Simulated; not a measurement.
The thorium ion Th5+, 85 electrons, occupied as [Hg] 6p5. Method: scalar-relativistic Kohn-Sham, LDA (Slater exchange, Perdew-Wang correlation), spin-polarised, spherical densities, finite nucleus; open shells are filled with parallel spins first (spin-orbit coupling, left out, can overturn this in heavy ions); Fermi nuclear charge, rms radius 5.7848 fm; computed with a radial shooting solver on a logarithmic mesh with Libxc functionals.

Normalised radial functions P(r) = r R(r), r in bohr:

r,6s up,6p up
0.001556,0.0831,0.0043
0.002076,0.0972,0.0068
0.002791,0.1115,0.0108
0.003723,0.1233,0.0170
0.005005,0.1299,0.0266
0.006675,0.1264,0.0407
0.008975,0.1066,0.0613
0.01197,0.0657,0.0883
0.01609,-0.0012,0.1217
0.02146,-0.0842,0.1538
0.02886,-0.1644,0.1722
0.03849,-0.1958,0.1538
0.05175,-0.1314,0.0744
0.06902,0.0355,-0.0612
0.0928,0.2273,-0.2021
0.1238,0.2588,-0.2259
0.1664,0.0143,-0.0446
0.2219,-0.3164,0.2349
0.2984,-0.3230,0.3210
0.398,0.1299,0.0211
0.5351,0.5510,-0.4133
0.7137,0.3145,-0.4404
0.9595,-0.4535,0.0946
1.28,-0.9698,0.7119
1.721,-0.8560,0.9039
2.295,-0.4247,0.6224
3.085,-0.1106,0.2388
4.115,-0.0142,0.0489
5.533,-0.0007,0.0041

6s up: eigenvalue -91.905 eV, 5 radial nodes at r = 0.0160, 0.0655, 0.168, 0.372, 0.813 bohr, <r> = 1.50 bohr, 90 % of the charge inside 2.11 bohr. 6p up: eigenvalue -67.736 eV, 4 radial nodes at r = 0.0613, 0.174, 0.403, 0.921 bohr, <r> = 1.76 bohr, 90 % of the charge inside 2.49 bohr.

The calculation behind this took 0.36 s on one thread (processor not recorded).
